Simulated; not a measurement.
Question: The mean radii <r> (bohr) of the occupied orbitals of an atom or ion are listed with their occupations. Calculated with a radial shooting solver on a logarithmic mesh with Libxc functionals: Dirac Kohn-Sham, LDA (Slater exchange, Perdew-Wang correlation), spin-unpolarised, spherical densities, point nucleus.

orbital  occ.      <r>
1s1/2       2  0.01158
2s1/2       2  0.04773
2p1/2       2  0.03804
2p3/2       4  0.04975
3s1/2       2   0.1252
3p1/2       2   0.1169
3p3/2       4   0.1378
3d3/2       4   0.1180
3d5/2       6   0.1240
4s1/2       2   0.2697
4p1/2       2   0.2666
4p3/2       4   0.3063
4d3/2       4   0.2993
4d5/2       6   0.3105
4f5/2       6   0.2922
4f7/2       8   0.2975
5s1/2       2   0.5449
5p1/2       2   0.5603
5p3/2       4   0.6434
5d3/2       4   0.6996
5d5/2       6   0.7276
6s1/2       2    1.194
6p1/2       2    1.320
6p3/2       4    1.580
5f5/2       6   0.9948
5f7/2       7    1.027

Name the element and its charge. Open shells, if any, fill j = l - 1/2 first.

Answer: Z = 102, nobelium, charge +3: No3+ in [Rn] 5f13. The 1s radius gives Z: for a bare nucleus <r> = (2 gamma + 1)/(2Z) with gamma = sqrt(1 - (Z/c)^2), 0.01145 bohr for Z = 102, and screening makes it slightly larger (0.01158 here). The occupations add up to 99, and the charge is Z minus that.

Run time: the calculation behind this took 0.29 s on one thread (processor not recorded).
